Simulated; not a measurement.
C6H16CrN6²⁺, that is cis-[Cr(CN)2(en)2]+ with one electron fewer. The state is a triplet with charge 2. Geometry r2SCAN-D4/def2-SVP, that of the charge +1 quartet; atoms count from 1.

Cartesian coordinates in Å:
```
Cr -0.309 0.337 0.429
C -0.553 2.306 0.661
N -0.573 3.477 0.684
C -1.385 -0.194 2.026
N -2.011 -0.661 2.899
N 1.111 0.872 -1.119
C 2.326 1.385 -0.426
C 2.632 0.483 0.755
N 1.422 0.401 1.605
H 1.373 0.125 -1.769
H 0.717 1.622 -1.696
H 3.189 1.448 -1.108
H 2.094 2.403 -0.076
H 2.878 -0.537 0.412
H 3.505 0.857 1.315
H 1.302 1.262 2.152
H 1.485 -0.353 2.295
N -2.025 0.257 -0.768
C -2.117 -1.045 -1.470
C -1.641 -2.131 -0.524
N -0.278 -1.780 -0.036
H -2.789 0.359 -0.090
H -2.124 1.049 -1.409
H -3.141 -1.254 -1.820
H -1.471 -0.997 -2.364
H -2.298 -2.180 0.359
H -1.658 -3.117 -1.016
H 0.422 -2.081 -0.721
H -0.084 -2.312 0.818
```

Single mean-field runs in def2-TZVP are fitted with def2-universal-jkfit. The charge 2 triplet is spin-contaminated (final ⟨S²⟩ up to 2.22, 2.00 for a pure state).

(1) Estimate the Mulliken populations from the PBE0/def2-TZVP orbitals of the program.

(2) Where does the spin sit?

(3) And the Mayer bond orders between heavy atoms (over 0.3)?

Results:

(1) 
```json
{"atom": "Cr1", "charge (e)": "0.26", "spin (α − β)": "2.76", "d electrons": "4.31"}
{"atom": "C2", "charge (e)": "-0.23", "spin (α − β)": "-0.17", "d electrons": "–"}
{"atom": "N3", "charge (e)": "0.08", "spin (α − β)": "-0.07", "d electrons": "–"}
{"atom": "C4", "charge (e)": "-0.23", "spin (α − β)": "-0.17", "d electrons": "–"}
{"atom": "N5", "charge (e)": "0.08", "spin (α − β)": "-0.07", "d electrons": "–"}
{"atom": "N6", "charge (e)": "-0.36", "spin (α − β)": "-0.07", "d electrons": "–"}
{"atom": "C7", "charge (e)": "-0.24", "spin (α − β)": "0.00", "d electrons": "–"}
{"atom": "C8", "charge (e)": "-0.20", "spin (α − β)": "0.00", "d electrons": "–"}
{"atom": "N9", "charge (e)": "-0.32", "spin (α − β)": "-0.08", "d electrons": "–"}
{"atom": "H10", "charge (e)": "0.29", "spin (α − β)": "0.00", "d electrons": "–"}
{"atom": "H11", "charge (e)": "0.32", "spin (α − β)": "0.00", "d electrons": "–"}
{"atom": "H12", "charge (e)": "0.23", "spin (α − β)": "0.00", "d electrons": "–"}
{"atom": "H13", "charge (e)": "0.23", "spin (α − β)": "0.00", "d electrons": "–"}
{"atom": "H14", "charge (e)": "0.19", "spin (α − β)": "0.00", "d electrons": "–"}
{"atom": "H15", "charge (e)": "0.23", "spin (α − β)": "0.00", "d electrons": "–"}
{"atom": "H16", "charge (e)": "0.33", "spin (α − β)": "0.01", "d electrons": "–"}
{"atom": "H17", "charge (e)": "0.32", "spin (α − β)": "0.00", "d electrons": "–"}
{"atom": "N18", "charge (e)": "-0.32", "spin (α − β)": "-0.08", "d electrons": "–"}
{"atom": "C19", "charge (e)": "-0.20", "spin (α − β)": "0.00", "d electrons": "–"}
{"atom": "C20", "charge (e)": "-0.24", "spin (α − β)": "0.00", "d electrons": "–"}
{"atom": "N21", "charge (e)": "-0.36", "spin (α − β)": "-0.07", "d electrons": "–"}
{"atom": "H22", "charge (e)": "0.33", "spin (α − β)": "0.01", "d electrons": "–"}
{"atom": "H23", "charge (e)": "0.32", "spin (α − β)": "0.00", "d electrons": "–"}
{"atom": "H24", "charge (e)": "0.23", "spin (α − β)": "0.00", "d electrons": "–"}
{"atom": "H25", "charge (e)": "0.19", "spin (α − β)": "0.00", "d electrons": "–"}
{"atom": "H26", "charge (e)": "0.23", "spin (α − β)": "0.00", "d electrons": "–"}
{"atom": "H27", "charge (e)": "0.23", "spin (α − β)": "0.00", "d electrons": "–"}
{"atom": "H28", "charge (e)": "0.29", "spin (α − β)": "0.00", "d electrons": "–"}
{"atom": "H29", "charge (e)": "0.32", "spin (α − β)": "0.00", "d electrons": "–"}
```
Mulliken values depend strongly on the basis.

(2) Summed by element: Cr 2.76, C -0.33, N -0.45, H 0.02, of 2 unpaired in all. Largest on single atoms: Cr1 2.76, C2 -0.17, C4 -0.17.

(3) Cr1–C2 0.89 (2.00 Å); Cr1–C4 0.89 (2.00 Å); Cr1–N6 0.61 (2.17 Å); Cr1–N9 0.69 (2.09 Å); Cr1–N18 0.69 (2.09 Å); Cr1–N21 0.61 (2.17 Å); C2–N3 2.66 (1.17 Å); C4–N5 2.66 (1.17 Å); N6–C7 0.91 (1.49 Å); C7–C8 0.98 (1.52 Å); C8–N9 0.91 (1.48 Å); N18–C19 0.91 (1.48 Å); C19–C20 0.98 (1.52 Å); C20–N21 0.91 (1.49 Å).
